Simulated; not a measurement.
Reactions of C5H12S, SMILES `CC(C)(C)CS`.

Isolated molecules relaxed with PBE0-D4/def2-TZVP; ΔE leaves out vibrations. CCSD(T)/CBS adds triple-zeta CCSD(T) − MP2 to the extrapolated MP2 energy (def2 sets, frozen cores). This one scheme is used for every species. DFT in def2-TZVPP. B3LYP here is the variant with VWN-RPA as its local correlation; programs differ in this. Elements past krypton have def2 core potentials. For Ge, In outer-core shells are correlated without core-valence functions, which leaves a few kJ/mol of doubt a bond. Scalar relativity is left out up to krypton. Each species was taken in one conformer, which may not be the lowest. Close contacts that the SMILES don't draw, and that count in the energies: S···Al 2.56 Å in `[CH3][AlH][O]CS`.

```csv
reaction,B3LYP-D4 (kJ/mol),ωB97M-V (kJ/mol),r2SCAN-D4 (kJ/mol)
`CC(C)(C)CS` + `[CH3][GeH]([NH2])[F]` → `[CH3][GeH]([F])[NH]C(C)(C)C` + CH₃SH,24,27,27
`CC(C)(C)CS` + CH₄ → `CCC(C)(C)C` + H₂S,7,4,7
`CC(C)(C)CS` + `[CH3][AlH][OH]` → `[CH3][AlH][O]CS` + `CC(C)C`,30,37,25
`CC(C)(C)CS` + `[OH][GeH3]` → `C[O][GeH3]` + `CC(C)CS`,53,61,59
`CC(C)(C)CS` + `C=C[Si](N)(O)F` → `C=C[Si](N)(F)OC` + `CC(C)CS`,52,61,60
`CC(C)(C)CS` + `OBO` → `COBO` + `CC(C)CS`,52,61,59
`CC(C)(C)CS` + `C#COC` → `C#COCCS` + `CC(C)C`,-5,-2,-5
`CC(C)(C)CS` + `OC1=CN1` → `CC1=C(O)N1` + `CC(C)CS`,-23,-16,-20
`CC(C)(C)CS` + `[NH2][In]([F])[F]` → `CC(C)(C)[NH][In]([F])[F]` + CH₃SH,19,24,21
```

(1) Give the CCSD(T)/CBS values in the same order. (An estimate is asked.)

Largest T1 diagnostic: 0.016, for `[NH2][In]([F])[F]`.

Answers

(1) Computed: 28, 3, 44, 65, 66, 64, -1, -15, 21 kJ/mol.

Wall times of runs on species here (3 to 22 atoms): PBE0-D4/def2-TZVPP single point (23 runs), 0.25 to 17 s each on 2 to 6 threads, plus one NVIDIA H100 GPU for 6 of the runs; PBE0-D4/def2-TZVP vibrational analysis (14 runs), 1.7 s to 3.8 min each on 2 to 4 threads. They ran on various AMD EPYC, Arm Neoverse and Intel Xeon processors (where recorded). Some hosts and some GPUs were shared with other jobs. The program was a development build.
